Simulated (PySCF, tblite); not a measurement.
Isomers of C3H3F2NSi, one GFN2-xTB conformer each. Single-point energies are computed at PBE0/pcSseg-1 (PySCF, gas phase, no added dispersion term), electronic only.

```csv
SMILES,GFN2-xTB relative energy (kcal/mol)
N#CC([SiH3])=C(F)F,71.5
N#C[C@@]1(F)[SiH2][C@@H]1F,99.9
N#C/C=C/[SiH](F)F,0.0
N#C/C=C\[SiH](F)F,0.0
N#C/C(F)=C(\F)[SiH3],82.0
C=C(C#N)[SiH](F)F,0.1
N#C[C@@]1(F)[SiH2][C@H]1F,97.9
```

Conformers: `[N:1]#[C:2]/[CH:3]=[CH:4]/[SiH:5]([F:6])[F:7]` with C3–C4–Si5–F6 -12°; `[N:1]#[C:2]/[CH:3]=[CH:4]\[SiH:5]([F:6])[F:7]` with C3–C4–Si5–F6 130°; `[CH2:1]=[C:2]([C:3]#[N:4])[SiH:5]([F:6])[F:7]` with C1–C2–Si5–F6 -2°.

What does PBE0/pcSseg-1 give for the same structures?

```csv
SMILES,PBE0/pcSseg-1 E (Eh),PBE0/pcSseg-1 (kcal/mol),GFN2-xTB (kcal/mol),point group
N#C/C=C/[SiH](F)F,-659.57970,0.0,0.0,C1
C=C(C#N)[SiH](F)F,-659.57924,0.3,0.1,C1
N#C/C=C\[SiH](F)F,-659.57814,1.0,0.0,near Cs
N#CC([SiH3])=C(F)F,-659.44603,83.9,71.5,–
N#C/C(F)=C(\F)[SiH3],-659.42046,99.9,82.0,Cs
N#C[C@@]1(F)[SiH2][C@H]1F,-659.39547,115.6,97.9,C1
N#C[C@@]1(F)[SiH2][C@@H]1F,-659.39191,117.8,99.9,C1
```

Both levels put the same isomer lowest; measured from each level's own lowest isomer, the values differ by up to 17.9 kcal/mol (N#C/C(F)=C(\F)[SiH3]: 82.0 against 99.9). As drawn, the lowest has an Si–F bond and a C=C bond outside aromatic rings, which the highest lacks; the highest has a three-membered ring, which the lowest lacks. Neighbours under 2.5 kcal/mol apart (N#C/C=C/[SiH](F)F and C=C(C#N)[SiH](F)F; C=C(C#N)[SiH](F)F and N#C/C=C\[SiH](F)F; N#C[C@@]1(F)[SiH2][C@H]1F and N#C[C@@]1(F)[SiH2][C@@H]1F) can change places with a better method, another conformer or zero-point energy. N#C/C=C/[SiH](F)F and N#C/C=C\[SiH](F)F are stereoisomers, 1.0 kcal/mol apart in the conformers taken. N#C[C@@]1(F)[SiH2][C@H]1F and N#C[C@@]1(F)[SiH2][C@@H]1F are stereoisomers, 2.2 kcal/mol apart in the conformers taken.

Which frontier levels, dipoles and rotational constants go with these structures?

```tsv
SMILES	HOMO (eV, PBE0/pcSseg-1)	LUMO (eV)	dipole (D)	A, B, C (MHz)
N#C/C=C/[SiH](F)F	-8.97	-2.56	2.76	6086, 932.8, 854.9
C=C(C#N)[SiH](F)F	-8.89	-2.34	3.11	3636, 1533, 1192
N#C/C=C\[SiH](F)F	-9.03	-2.56	2.74	4203, 1152, 1133
N#CC([SiH3])=C(F)F	-8.32	-1.52	3.70	2354, 2040, 1107
N#C/C(F)=C(\F)[SiH3]	-8.13	-2.01	4.24	3991, 1416, 1058
N#C[C@@]1(F)[SiH2][C@H]1F	-7.96	-1.22	5.03	2543, 1951, 1623
N#C[C@@]1(F)[SiH2][C@@H]1F	-7.91	-1.28	4.27	2953, 1756, 1509
```

What happens when harmonic zero-point energies from GFN2-xTB frequencies are added?

```json
{"SMILES": "N#C/C=C/[SiH](F)F", "ZPE (kcal/mol)": "33.9", "electronic (kcal/mol)": "0.0", "with ZPE (kcal/mol)": "0.0"}
{"SMILES": "C=C(C#N)[SiH](F)F", "ZPE (kcal/mol)": "34.0", "electronic (kcal/mol)": "0.3", "with ZPE (kcal/mol)": "0.3"}
{"SMILES": "N#C/C=C\\[SiH](F)F", "ZPE (kcal/mol)": "34.0", "electronic (kcal/mol)": "1.0", "with ZPE (kcal/mol)": "1.0"}
{"SMILES": "N#CC([SiH3])=C(F)F", "ZPE (kcal/mol)": "30.4", "electronic (kcal/mol)": "83.9", "with ZPE (kcal/mol)": "80.4"}
{"SMILES": "N#C/C(F)=C(\\F)[SiH3]", "ZPE (kcal/mol)": "30.1", "electronic (kcal/mol)": "99.9", "with ZPE (kcal/mol)": "96.1"}
{"SMILES": "N#C[C@@]1(F)[SiH2][C@H]1F", "ZPE (kcal/mol)": "32.0", "electronic (kcal/mol)": "115.6", "with ZPE (kcal/mol)": "113.7"}
{"SMILES": "N#C[C@@]1(F)[SiH2][C@@H]1F", "ZPE (kcal/mol)": "32.0", "electronic (kcal/mol)": "117.8", "with ZPE (kcal/mol)": "115.9"}
```

The zero-point energies span 3.9 kcal/mol. The order is unchanged.

As an exercise, what shares would exp(−E/RT) give at 1000 K from these electronic energies alone (no entropy, no degeneracies)?

RT = 1.987 kcal/mol: N#C/C=C/[SiH](F)F 40.4 %, C=C(C#N)[SiH](F)F 34.9 %, N#C/C=C\[SiH](F)F 24.7 %, N#CC([SiH3])=C(F)F under 0.1 %, N#C/C(F)=C(\F)[SiH3] under 0.1 %, N#C[C@@]1(F)[SiH2][C@H]1F under 0.1 %, N#C[C@@]1(F)[SiH2][C@@H]1F under 0.1 %.

Wall-clock times with 10 atoms in the input: PBE0/pcSseg-1 NMR shielding in PySCF (7 runs), 14 to 24 s each. They ran on one thread of various Arm Neoverse and Intel Xeon processors. The times give a sense of scale. The hosts were shared with other jobs, which can slow a run.
